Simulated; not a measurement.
Reactions of `CCB(O)CC`.

Computed with an electronic-structure code on PBE0-D4/def2-TZVP structures; ΔE is electronic, products minus reactants. CCSD(T)/CBS is the MP2 limit (def2-TZVPP, def2-QZVPP) plus CCSD(T) − MP2 in def2-TZVPP, frozen cores. This one scheme is used for every species, atoms too. For atomizations the MP2-based limit and the directly extrapolated one differ by several kJ/mol either way, and by 10 to 25 for some Ge, Se and Sn compounds, so smaller differences from it don't rank the levels. Functionals use def2-TZVPP. Open shells (•) are unrestricted, without spin–orbit coupling. Spin–orbit coupling would lower the free atoms: a little for B, C, O. Elements past krypton have def2 core potentials. For Br, In, Sb outer-core shells are correlated without core-valence functions, so the limit isn't a true one: a few kJ/mol of doubt a bond, and 10 to 20 or more in all where bonds break to atoms. Scalar relativity is left out up to krypton. One conformer a species, not always the lowest.

```
                                                        reaction  CCSD(T)/CBS(def2) (eV)
                           `CCB(O)CC` + `NS` → `CCB(O)S` + `CCN`                   -1.13
                          `CCB(O)CC` + HBr → `CCB(O)Br` + ethane                   -0.95
                 `CCB(O)CC` + `OC1NCS1` → `CN1CSC1O` + `CCB(C)O`                   -0.26
                 `CCB(O)CC` + silanol → `CCB(O)O[SiH3]` + ethane                       ?
                     `CCB(O)CC` + `CBCl` → `CCB(O)BCl` + propane                    0.77
                  `CCB(O)CC` + stibine → `C[CH2][SbH2]` + `CCBO`                    0.22
                             `CCB(O)CC` → B• + 4 C• + 11 H• + O•                   70.69
                           `CCB(O)CC` + H₂O → `CCB(O)O` + ethane                       ?
                         `CCB(O)CC` + ethane → `CCB(CC)CC` + H₂O                       ?
`CCB(O)CC` + `[OH][In]([F])[F]` → `C[O][In]([F])[F]` + `CCB(C)O`                    0.50
```

(1) Fill in the missing values. (An estimate is asked.)

Largest T1 diagnostic: 0.018, for `[OH][In]([F])[F]`.

Results:

(1) The program gave: `CCB(O)CC` + silanol → `CCB(O)O[SiH3]` + ethane: -1.49 eV; `CCB(O)CC` + H₂O → `CCB(O)O` + ethane: -1.43 eV; `CCB(O)CC` + ethane → `CCB(CC)CC` + H₂O: +1.43 eV.

Wall times of runs on species here (2 to 22 atoms): PBE0-D4/def2-TZVPP single point (23 runs), 0.2 to 22 s each on 2 to 8 threads, plus one NVIDIA H100 GPU for 3 of the runs; PBE0-D4/def2-TZVP relaxation (23 runs), 0.8 s to 1.8 min each on 2 to 8 threads, plus one NVIDIA H100 GPU for 3 of the runs; MP2/def2-QZVPP single point (18 runs), 3.8 to 40 s each on 2 to 8 threads, plus one NVIDIA H100 GPU for 3 of the runs; PBE0-D4/def2-TZVP vibrational analysis (19 runs), 0.8 s to 4.5 min each on 2 to 4 threads. They ran on various AMD EPYC, Arm Neoverse and Intel Xeon processors (where recorded). Some hosts and some GPUs were shared with other jobs. The program was a development build.
